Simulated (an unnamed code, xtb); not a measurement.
**Ranking isomers of C3H8GeO**

10 gas-phase structures of C3H8GeO, from a drawn sample of its isomers (lower ones may exist). Each was relaxed with GFN2-xTB; where two conformers were screened, the lower at r2SCAN-D4/def2-SVP is listed:

A. `[CH3][Ge@@H]1[CH2]C[O]1`, a singlet
B. `C=[CH][GeH2][O]C`, a singlet
C. `C1[CH2][GeH2][CH2]O1`, a singlet
D. `[CH3][GeH2][C](C)=O`, a singlet
E. `CC[C](=O)[GeH3]`, a singlet
F. `C[C@H]([GeH3])C=O`, a singlet
G. `C/C=C/[O][GeH3]`, a singlet
H. `O=CC[CH2][GeH3]`, a singlet
I. `C/C=C\[O][GeH3]`, a singlet
J. `CC(=O)[CH2][GeH3]`, a singlet

Task: Which do you expect lowest at r2SCAN-D4/def2-SVP, and how would the others follow?

Result: Calculated order at r2SCAN-D4/def2-SVP: J (0.0), A (4.5), D (9.4), F (27.8), E (39.5), H (39.9), C (43.6), I (44.2), G (45.0), B (67.5) kJ/mol. Less than 1 kcal/mol parts E and H; H and C; C and I; I and G, so the order within those pairs means little. CCSD(T)/def2-SVP + ΔMP2/def2-TZVPP after further relaxation puts A lowest instead.

Energies above the lowest of each column, in kJ/mol; the last columns are at B3LYP/def2-SVP geometries and were run for some of them only (a dash: not run or not comparable):

| structure | GFN2-xTB | HF/STO-3G | r2SCAN-D4/def2-SVP | B3LYP/def2-SVP | CCSD(T)/def2-SVP + ΔMP2/def2-TZVPP |
| --- | --- | --- | --- | --- | --- |
| J | 26.0 | 86.6 | 0.0 | 0.0 | 17.2 |
| A | 32.1 | 23.3 | 4.5 | 11.4 | 0.0 |
| D | 69.6 | 81.2 | 9.4 | 10.7 | 25.7 |
| F | 66.9 | 117.4 | 27.8 | 28.9 | 44.3 |
| E | 58.1 | 108.8 | 39.5 | 38.4 | – |
| H | 56.6 | 117.3 | 39.9 | 34.0 | 52.7 |
| C | 46.3 | 0.0 | 43.6 | – | – |
| I | 11.9 | 136.3 | 44.2 | – | – |
| G | 0.0 | 130.3 | 45.0 | – | – |
| B | 79.3 | 156.5 | 67.5 | – | – |

CCSD(T)/def2-SVP + ΔMP2/def2-TZVPP puts A lowest of those it was run on; GFN2-xTB picks G, HF/STO-3G picks C, r2SCAN-D4/def2-SVP picks J, B3LYP/def2-SVP picks J. CCSD(T)/def2-SVP + ΔMP2/def2-TZVPP orders those it was run on as A (0.0), J (17.2), D (25.7), F (44.3), H (52.7) kJ/mol. Flexible structures stand in one conformer each, not always the lowest. Frequencies (GFN2-xTB) were run for A, D, F, H, J alone. The ΔMP2 step shifts differences by up to 41.3 kJ/mol, which makes them less sure. ΔMP2 is the change of the MP2 energy from the smaller to the larger basis.

Over these structures GFN2-xTB departs from r2SCAN-D4/def2-SVP by 22.6 kJ/mol on average once a common shift is removed. The r2SCAN-D4/def2-SVP energy: about 2 s on a shared host (unnamed code).

Hardware used for the timed runs behind this: 2 threads of Intel Xeon. The machines were shared, and the unnamed code was a development build.
